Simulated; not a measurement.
Isoelectronic series with 28 electrons, each ion in its NIST ground configuration. Method: scalar-relativistic Kohn-Sham, r2SCAN, spin-unpolarised, spherical densities, finite nucleus; meta-GGA in the generalised Kohn-Sham scheme; Fermi nuclear charge, rms radius of each element as measured or else 0.836 A^(1/3) + 0.57 fm; computed with a radial shooting solver on a logarithmic mesh with Libxc functionals. Total energies (hartree) and orbital eigenvalues (eV) (* marks an orbital that is empty in some or all of the ions):

ion,configuration,E (hartree),4s*,3d
Ni,[Ar] 3d8 4s2,-1520.75208,-5.8729,-9.0682
Kr8+,[Ar] 3d10,-2772.21977,-132.4271,-216.5130
Ru16+,[Ar] 3d10,-4436.43645,-385.7491,-646.6768
Te24+,[Ar] 3d10,-6526.78332,-758.4865,-1275.636
Nd32+,[Ar] 3d10,-9062.9555,-1254.354,-2101.917
Er40+,[Ar] 3d10,-12070.8963,-1879.801,-3126.126
Os48+,[Ar] 3d10,-15584.6610,-2643.938,-4349.742
Po56+,[Ar] 3d10,-19648.8796,-3559.187,-5774.819
U64+,[Ar] 3d10,-24322.5752,-4642.450,-7403.885
Fm72+,[Ar] 3d10,-29689.0188,-5917.664,-9239.847
Hs80+,[Ar] 3d10,-35862.8038,-7418.494,-11286.02

Timing: 11 timed runs behind this took 0.07 to 0.09 s of wall time each (median 0.08 s), on one thread (processor not recorded).
